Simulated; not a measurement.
# Relative stability

Two relaxed structures of C₂H₆BO (charge +1), singlet (PBE0-D4/def2-TZVP; forces vanish, vibrations not checked).

A:

```json
{"atom": "B1", "x (Å)": "-0.3766", "y (Å)": "1.2850", "z (Å)": "-1.0053"}
{"atom": "C2", "x (Å)": "0.6692", "y (Å)": "-0.5659", "z (Å)": "1.3564"}
{"atom": "C3", "x (Å)": "0.2885", "y (Å)": "-0.9337", "z (Å)": "0.1623"}
{"atom": "O4", "x (Å)": "-0.6174", "y (Å)": "-0.0552", "z (Å)": "-0.5909"}
{"atom": "H5", "x (Å)": "-1.2770", "y (Å)": "1.7693", "z (Å)": "-1.5973"}
{"atom": "H6", "x (Å)": "0.6778", "y (Å)": "1.7140", "z (Å)": "-0.6986"}
{"atom": "H7", "x (Å)": "-1.4625", "y (Å)": "-0.4728", "z (Å)": "-0.8337"}
{"atom": "H8", "x (Å)": "0.5363", "y (Å)": "-1.8048", "z (Å)": "-0.4258"}
{"atom": "H9", "x (Å)": "0.3356", "y (Å)": "0.3455", "z (Å)": "1.8379"}
{"atom": "H10", "x (Å)": "1.3591", "y (Å)": "-1.2074", "z (Å)": "1.8922"}
```

B:

```xyz
10
angstrom
B -0.7960 1.1896 -0.7762
C -0.0783 -0.2541 -0.7825
C -0.0770 -0.7712 0.5416
O 0.9426 -0.9741 1.2639
H -0.5174 1.8938 -1.6887
H -1.5869 1.4610 0.0661
H -0.8848 -0.7393 -1.3679
H -1.0105 -0.9742 1.0676
H 1.7951 -0.8164 0.8166
H 0.8677 -0.2919 -1.3222
```

Basis: def2-TZVPP; cores frozen in the correlated methods. B3LYP uses VWN-RPA correlation.

(1) Which structure is lower at CCSD(T), and by how much? (Judge from chemistry; the value comes from the calculation.)

(2) Do the other methods give the same order? (Judge from chemistry; the calculation decides.)

T1 diagnostic: at most 0.016.

Answers

(1) The calculation gives: A, by 0.168 eV (electronic energy, against the other). By their contacts, A is C₂H₆BO ([BH2][OH][CH][CH2]), total charge +1 and B is C₂H₆BO ([BH2][CH2][CH][OH]), total charge +1.

(2) The calculation gives: Not all: PBE-D4, r2SCAN-D4, PBE0-D4 give the other order.

```
   method  E(B) − E(A) (eV)
   PBE-D4            -0.091
r2SCAN-D4            -0.062
  PBE0-D4            -0.062
 B3LYP-D4             0.095
  wB97M-V             0.078
       HF             0.100
      MP2             0.141
     CCSD             0.177
  CCSD(T)             0.168
```

Labels in which every atom is bracketed show which atoms are joined, not bond orders.

For scale, one of the runs: CCSD(T)/def2-TZVPP, 208 basis functions, launched by `dft run in.yaml --threads 2 --pin off --events-out ev --progress --plain --max-ram 4352MiB`. The run took 73 s on 2 CPU threads of an Arm Neoverse V2 (shared host), with 2.9 GiB of host memory at its peak.
